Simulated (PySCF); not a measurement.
C4H5ClOSi.
Geometry (PBE0-D3(BJ)/def2-SVP, Å), atoms numbered from 1 in this order:
```
atom  x, y, z in Å
O1     3.890   -0.184   -1.152
C2     2.938   -0.247   -0.497
C3     1.839   -0.317    0.255
Cl4    2.097   -0.778    1.911
C5     0.514   -0.024   -0.256
C6    -0.625   -0.065    0.462
Si7   -2.290    0.335   -0.264
H8     0.490    0.250   -1.318
H9    -0.546   -0.344    1.520
H10   -2.113    0.684   -1.708
H11   -3.227   -0.828   -0.155
H12   -2.928    1.490    0.442
```

The closed-shell ground state was solved at several levels (PySCF, density fitting, gas phase, non-relativistic).

```
              level  basis functions  HOMO (eV)  LUMO (eV)  gap (eV)  dipole (D)
   PBE0/aug-cc-pVDZ              214      -6.61      -2.30      4.31        0.33
      OPBE/pcSseg-1              158      -5.57      -3.36      2.21        0.53
       PBE0/cc-pVDZ              131      -6.47      -2.11      4.36        0.56
         PBE0/6-31G               81      -6.46      -2.29      4.17        0.46
      PBE0/def2-SVP              131      -6.53      -2.17      4.36        0.46
BHandHLYP/def2-SVPD              194      -7.61      -1.10      6.51        0.35
        PBE0/STO-3G               48      -4.02       0.50      4.52        1.48
       HF/def2-SVPD              194      -8.98       1.87     10.85        0.46
```

Question: Estimate the row for LC-wPBE/def2-SVPD, a basis of 194 functions; the other rows only guide the guess.

Answer: HOMO -9.13 eV, LUMO 0.09 eV, gap 9.22 eV, dipole 0.46 D.

Question: Over all these levels, which gives the widest orbital gap and which the narrowest?

Answer: HF/def2-SVPD (Hartree–Fock, all exact exchange) has the widest, 10.85 eV, and OPBE/pcSseg-1 (GGA) the narrowest, 2.21 eV. Functional and basis both differ between the two, so the spread mixes both effects.

Question: How much does the basis alone move the frontier levels among the 5 PBE0 rows?

Answer: The HOMO by 2.59 eV and the LUMO by 2.80 eV. By rising basis size (HOMO, LUMO in eV): STO-3G -4.02, 0.50; 6-31G -6.46, -2.29; cc-pVDZ -6.47, -2.11; def2-SVP -6.53, -2.17; aug-cc-pVDZ -6.61, -2.30.

Question: How far do the dipole and the HOMO energy spread over the levels?

Answer: The dipole runs from 0.33 to 1.48 D (mean 0.57 D) and the HOMO from -9.13 to -4.02 eV.

One conformer stands for the species.

Run times: 9 timed runs behind this (inputs of 12 atoms) took 3.7 to 53 s of wall time each (median 14 s), on one thread of Arm Neoverse V1 or Intel Xeon 6975P-C. Among them: PBE0/STO-3G NMR shielding, 3.7 s; TDDFT PBE0/def2-SVP, 11 s; PBE0/cc-pVDZ NMR shielding, 11 s; OPBE/pcSseg-1 NMR shielding, 16 s; TDDFT BHandHLYP/def2-SVPD, 36 s; TDDFT LC-wPBE/def2-SVPD, 53 s. This isn't a like-for-like benchmark. The hosts were shared with other jobs, which can slow a run.
